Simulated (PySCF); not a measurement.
Si(F)2(Cl)(Vi), SMILES [Si](F)(F)(C=C)Cl (C2H3ClF2Si) (CAM-B3LYP/def2-SVP optimised geometry):

```
9

C     -2.340    -1.024     2.259
C     -1.488    -1.638     1.435
Si    -0.763    -0.761     0.000
F     -1.274     0.761     0.000
F     -1.231    -1.405    -1.393
Cl     1.274    -0.761     0.000
H     -2.632     0.020     2.109
H     -2.783    -1.536     3.120
H     -1.217    -2.683     1.622
```

Calculation: PySCF with CAM-B3LYP/def2-TZVP.

Question: What are the frontier orbital energies and the dipole moment?

Answer: HOMO-2 -11.26 eV, HOMO-1 -11.09 eV, HOMO -10.14 eV, LUMO -0.10 eV, LUMO+1 1.93 eV; dipole moment 2.59 D.

On the same geometry PBE/def2-TZVP run with PySCF gives HOMO-2 -8.35 eV, HOMO-1 -8.24 eV, HOMO -7.63 eV, LUMO -2.26 eV, LUMO+1 -0.01 eV; dipole moment 2.44 D.

Meta-Löwdin charges at CAM-B3LYP/def2-TZVP: C1 -0.18, C2 -0.41, Si3 1.45, F4 -0.49, F5 -0.49, Cl6 -0.28, H7 0.13, H8 0.13, H9 0.14.
